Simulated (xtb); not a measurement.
xtb input (GFN2-xTB):

```bash
xtb mol.xyz --gfn 2 --sp --chrg 0 --uhf 1
```
mol.xyz:
```
6

O     -0.70397410    -0.24191902    -1.49197439
Si    -0.02606031    -0.00720289    -0.00571435
O      1.55200809    -0.31425603    -0.16439770
F     -0.58827526    -0.98082970     1.09552948
F     -0.35696038     1.46255449     0.47038958
H      2.08769307     0.21471791    -0.76229402
```

Output:

```
           -------------------------------------------------
          |                Calculation Setup                |
           -------------------------------------------------

           -------------------------------------------------
          |                 G F N 2 - x T B                 |
           -------------------------------------------------

        Reference                      10.1021/acs.jctc.8b01176
      * Hamiltonian:
        H0-scaling (s, p, d)           1.850000    2.230000    2.230000
        zeta-weighting                 0.500000
      * Dispersion:
        s8                             2.700000
        a1                             0.520000
        a2                             5.000000
        s9                             5.000000
      * Repulsion:
        kExp                           1.500000    1.000000
        rExp                           1.000000
      * Coulomb:
        alpha                          2.000000
        third order                    shell-resolved
        anisotropic                    true
        a3                             3.000000
        a5                             4.000000
        cn-shift                       1.200000
        cn-exp                         4.000000
        max-rad                        5.000000

          ...................................................
          :                      SETUP                      :
          :.................................................:
          :  # basis functions                  27          :
          :  # atomic orbitals                  26          :
          :  # shells                           12          :
          :  # electrons                        31          :
          :  max. iterations                   250          :
          :  Hamiltonian                  GFN2-xTB          :
          :  restarted?                      false          :
          :  GBSA solvation                  false          :
          :  PC potential                    false          :
          :  electronic temp.          300.0000000     K    :
          :  accuracy                    1.0000000          :
          :  -> integral cutoff          0.2500000E+02      :
          :  -> integral neglect         0.1000000E-07      :
          :  -> SCF convergence          0.1000000E-05 Eh   :
          :  -> wf. convergence          0.1000000E-03 e    :
          :  Broyden damping             0.4000000          :
          :  net charge                          0          :
          :  unpaired electrons                  1          :
          ...................................................

 iter      E             dE          RMSdq      gap      omega  full diag
   1    -19.9574998 -0.199575E+02  0.770E+00   11.38       0.0  T
   2    -19.9843937 -0.268939E-01  0.498E+00   10.28       1.0  T
   3    -19.9258390  0.585547E-01  0.338E+00   10.69       1.0  T
   4    -19.9837821 -0.579431E-01  0.226E+00    9.91       1.0  T
   5    -19.9911745 -0.739238E-02  0.124E+00   10.13       1.0  T
   6    -19.9967343 -0.555981E-02  0.549E-01   10.38       1.0  T
   7    -19.9974143 -0.680041E-03  0.244E-01   10.37       1.0  T
   8    -19.9975134 -0.990342E-04  0.157E-01   10.46       1.0  T
   9    -19.9975818 -0.683727E-04  0.935E-02   10.46       1.0  T
  10    -19.9976113 -0.295171E-04  0.460E-02   10.45       1.0  T
  11    -19.9976189 -0.767712E-05  0.611E-03   10.44       6.7  T
  12    -19.9976187  0.228737E-06  0.925E-03   10.44       4.4  T
  13    -19.9976190 -0.240204E-06  0.247E-03   10.44      16.5  T
  14    -19.9976190 -0.273966E-07  0.835E-04   10.44      48.9  T
  15    -19.9976190 -0.317044E-10  0.337E-04   10.44     121.2  T

   *** convergence criteria satisfied after 15 iterations ***

         #    Occupation            Energy/Eh            Energy/eV
      -------------------------------------------------------------
         1        2.0000           -0.9290201             -25.2799
       ...           ...                  ...                  ...
        10        2.0000           -0.5426389             -14.7660
        11        2.0000           -0.5367483             -14.6057
        12        2.0000           -0.5339362             -14.5291
        13        2.0000           -0.5305750             -14.4377
        14        2.0000           -0.5227251             -14.2241
        15        1.9865           -0.5137373             -13.9795
        16        1.0135           -0.5055839             -13.7576 (HOMO)
        17                         -0.1217574              -3.3132 (LUMO)
        18                         -0.1129432              -3.0733
        19                         -0.0966116              -2.6289
        20                          0.0397438               1.0815
        21                          0.0601823               1.6376
       ...                                ...                  ...
        26                          1.0076337              27.4191
      -------------------------------------------------------------
                  HL-Gap            0.3838265 Eh           10.4444 eV
             Fermi-level           -0.4116656 Eh          -11.2020 eV

 SCC (total)                   0 d,  0 h,  0 min,  0.004 sec
 SCC setup                      ...        0 min,  0.000 sec (  2.371%)
 Dispersion                     ...        0 min,  0.000 sec (  0.698%)
 classical contributions        ...        0 min,  0.000 sec (  0.285%)
 integral evaluation            ...        0 min,  0.001 sec ( 19.313%)
 iterations                     ...        0 min,  0.002 sec ( 57.536%)
 molecular gradient             ...        0 min,  0.001 sec ( 18.171%)
 printout                       ...        0 min,  0.000 sec (  1.476%)

         :::::::::::::::::::::::::::::::::::::::::::::::::::::
         ::                     SUMMARY                     ::
         :::::::::::::::::::::::::::::::::::::::::::::::::::::
         :: total energy             -19.924907256017 Eh    ::
         :: gradient norm              0.061802095214 Eh/a0 ::
         :: HOMO-LUMO gap             10.444449670637 eV    ::
         ::.................................................::
         :: SCC energy               -19.997618479138 Eh    ::
         :: -> isotropic ES            0.067272888127 Eh    ::
         :: -> anisotropic ES         -0.000306782084 Eh    ::
         :: -> anisotropic XC         -0.005196726732 Eh    ::
         :: -> dispersion             -0.002867122712 Eh    ::
         :: repulsion energy           0.072711223121 Eh    ::
         :: add. restraining           0.000000000000 Eh    ::
         :: total charge              -0.000000000000 e     ::
         :::::::::::::::::::::::::::::::::::::::::::::::::::::

           -------------------------------------------------
          |                Property Printout                |
           -------------------------------------------------

    * Orbital Energies and Occupations

         #    Occupation            Energy/Eh            Energy/eV
      -------------------------------------------------------------
         1        2.0000           -0.9290201             -25.2799
       ...           ...                  ...                  ...
         4        2.0000           -0.7208761             -19.6160
         5        2.0000           -0.6626851             -18.0326
         6        2.0000           -0.6103120             -16.6074
         7        2.0000           -0.5718656             -15.5613
         8        2.0000           -0.5705877             -15.5265
         9        2.0000           -0.5564402             -15.1415
        10        2.0000           -0.5426389             -14.7660
Note: The following floating-point exceptions are signalling: IEEE_DENORMAL
normal termination of xtb
        11        2.0000           -0.5367483             -14.6057
        12        2.0000           -0.5339362             -14.5291
        13        2.0000           -0.5305750             -14.4377
        14        2.0000           -0.5227251             -14.2241
        15        1.9865           -0.5137373             -13.9795
        16        1.0135           -0.5055839             -13.7576 (HOMO)
        17                         -0.1217574              -3.3132 (LUMO)
        18                         -0.1129432              -3.0733
        19                         -0.0966116              -2.6289
        20                          0.0397438               1.0815
        21                          0.0601823               1.6376
        22                          0.1176277               3.2008
        23                          0.3309592               9.0059
        24                          0.7271683              19.7873
        25                          0.8256350              22.4667
        26                          1.0076337              27.4191
      -------------------------------------------------------------
                  HL-Gap            0.3838265 Eh           10.4444 eV
             Fermi-level           -0.4116656 Eh          -11.2020 eV

     #   Z          covCN         q      C6AA      α(0)
     1   8 O        0.769    -0.258    19.068     5.853
     2  14 Si       2.954     0.707   161.966    27.833
     3   8 O        1.575    -0.368    20.280     6.077
     4   9 F        0.705    -0.209    11.344     3.977
     5   9 F        0.705    -0.223    11.483     4.001
     6   1 H        0.810     0.350     0.588     1.204

 Mol. C6AA /au·bohr⁶  :        798.743501
 Mol. C8AA /au·bohr⁸  :      29958.677525
 Mol. α(0) /au        :         48.944366

Wiberg/Mayer (AO) data.
largest (>0.10) Wiberg bond orders for each atom

 ---------------------------------------------------------------------------
     #   Z sym  total        # sym  WBO       # sym  WBO       # sym  WBO
 ---------------------------------------------------------------------------
     1   8 O    1.583 --     2 Si   1.237     3 O    0.230
     2  14 Si   4.577 --     1 O    1.237     3 O    1.129     4 F    1.120
                             5 F    1.082
     3   8 O    2.309 --     2 Si   1.129     6 H    0.863     1 O    0.230
     4   9 F    1.258 --     2 Si   1.120
     5   9 F    1.242 --     2 Si   1.082
     6   1 H    0.878 --     3 O    0.863
 ---------------------------------------------------------------------------

Topologies differ in total number of bonds
Writing topology from bond orders to xtbtopo.mol

molecular dipole:
                 x           y           z       tot (Debye)
 q only:        0.993       0.241      -0.302
   full:        1.182       0.363      -0.276       3.221
molecular quadrupole (traceless):
                xx          xy          yy          xz          yz          zz
 q only:        3.959       1.542      -2.065      -3.007      -0.522      -1.893
  q+dip:        4.699       2.088      -2.617      -3.392      -0.654      -2.082
   full:        5.610       2.048      -2.892      -3.768      -0.682      -2.719

           -------------------------------------------------
          | TOTAL ENERGY              -19.924907256017 Eh   |
          | GRADIENT NORM               0.061802095214 Eh/α |
          | HOMO-LUMO GAP              10.444449670637 eV   |
           -------------------------------------------------

------------------------------------------------------------------------
------------------------------------------------------------------------
 total:
 SCF:
```
